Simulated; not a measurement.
C3H8BNSi, SMILES `BC[SiH2]N=C=C`. Charge 0, multiplicity 1. The geometry is a stationary point of PBE0-D4/def2-TZVP. It is one conformer, not always the lowest.

```xyz
14

B     0.774   -1.832    1.310
C     1.320   -0.393    1.359
Si    1.060    0.360   -0.339
N    -0.562   -0.007   -0.857
C    -1.524    0.655   -1.160
C    -2.596    1.326   -1.498
H    -0.311   -2.096    1.735
H     1.422   -2.702    0.801
H     0.832    0.267    2.080
H     2.409   -0.342    1.476
H     1.962   -0.267   -1.333
H     1.298    1.829   -0.297
H    -2.761    1.600   -2.530
H    -3.322    1.603   -0.746
```

What is the dipole moment at B3LYP/def2-TZVPP? (Best estimate.)

The calculation gave: 1.55 D, with components (0.69, 1.30, 0.49) D in this frame, pointing from negative to positive charge.

And with PBE, r2SCAN, ωB97M-V? (An estimate is asked.)

The program gave: PBE 1.58 D, r2SCAN 1.56 D, ωB97M-V 1.56 D.

Give the Mulliken charges with B3LYP, PBE, ωB97M-V in def2-TZVPP. (Estimate.)

The calculation gave: 
| atom | B3LYP | PBE | ωB97M-V |
| --- | --- | --- | --- |
| B1 | -0.10 | -0.09 | -0.19 |
| C2 | -0.24 | -0.22 | -0.31 |
| Si3 | 0.40 | 0.32 | 0.33 |
| N4 | -0.23 | -0.14 | -0.27 |
| C5 | 0.10 | 0.02 | 0.14 |
| C6 | -0.32 | -0.27 | -0.31 |
| H7 | 0.03 | 0.02 | 0.08 |
| H8 | 0.04 | 0.02 | 0.08 |
| H9 | 0.11 | 0.11 | 0.13 |
| H10 | 0.11 | 0.12 | 0.13 |
| H11 | -0.06 | -0.05 | -0.02 |
| H12 | -0.07 | -0.06 | -0.02 |
| H13 | 0.12 | 0.11 | 0.11 |
| H14 | 0.12 | 0.11 | 0.11 |

B3LYP here is the variant with VWN-RPA as its local correlation; programs differ in this.

Wall-clock times of runs on this molecule (14 atoms): PBE0-D4/def2-TZVPP single point, 4.4 s; wB97M-V/def2-TZVPP single point, 17 s; PBE0-D4/def2-TZVP relaxation, 1.7 min. They ran on 4 threads of Arm Neoverse V1. The hosts were shared, and the program was a development build.
